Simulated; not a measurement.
Species: the americium ion Am3+. Configuration: [Hg] 5f6 6p4 6f2 (not the ground configuration). Calculated with a radial shooting solver on a logarithmic mesh with Libxc functionals: scalar-relativistic Kohn-Sham, exchange-only LDA, spin-polarised, spherical densities, finite nucleus; open shells are filled with parallel spins first (spin-orbit coupling, left out, can overturn this in heavy ions); Fermi nuclear charge, rms radius 5.9048 fm.

Normalised radial functions P(r) = r R(r), r in bohr:

r,6s down,5f down,6d up
0.002613,0.1248,0.0000,0.0001
0.003628,0.1374,0.0000,0.0003
0.004996,0.1412,0.0000,0.0008
0.00688,0.1295,0.0000,0.0018
0.009474,0.0941,0.0001,0.0040
0.01305,0.0286,0.0004,0.0088
0.01797,-0.0642,0.0013,0.0188
0.02474,-0.1612,0.0039,0.0379
0.03407,-0.2104,0.0111,0.0708
0.04693,-0.1454,0.0295,0.1185
0.06462,0.0528,0.0721,0.1678
0.08971,0.2666,0.1596,0.1792
0.1235,0.2326,0.2967,0.0963
0.1701,-0.1266,0.4484,-0.0866
0.2343,-0.4084,0.5020,-0.2449
0.3226,-0.0977,0.3149,-0.1767
0.4443,0.4990,-0.1394,0.1382
0.6119,0.4240,-0.6671,0.3882
0.8427,-0.4228,-0.9679,0.2302
1.16,-1.0278,-0.9162,-0.2701
1.598,-0.8509,-0.6394,-0.7040
2.201,-0.3635,-0.3322,-0.7527
3.055,-0.0737,-0.1151,-0.4679
4.207,-0.0065,-0.0244,-0.1709
5.794,-0.0002,-0.0026,-0.0309
7.979,0.0000,-0.0001,-0.0021
10.99,0.0000,0.0000,0.0000

6s down: eigenvalue -84.916 eV, 5 radial nodes at r = 0.0145, 0.0601, 0.155, 0.339, 0.729 bohr, <r> = 1.35 bohr, 90 % of the charge inside 1.91 bohr. 5f down (empty): eigenvalue -37.219 eV, 1 radial node at r = 0.408 bohr, <r> = 1.19 bohr, 90 % of the charge inside 1.87 bohr. 6d up (empty): eigenvalue -31.532 eV, 3 radial nodes at r = 0.148, 0.392, 0.989 bohr, <r> = 2.20 bohr, 90 % of the charge inside 3.19 bohr.

The run behind this took 0.37 s of wall time on one thread (processor not recorded).
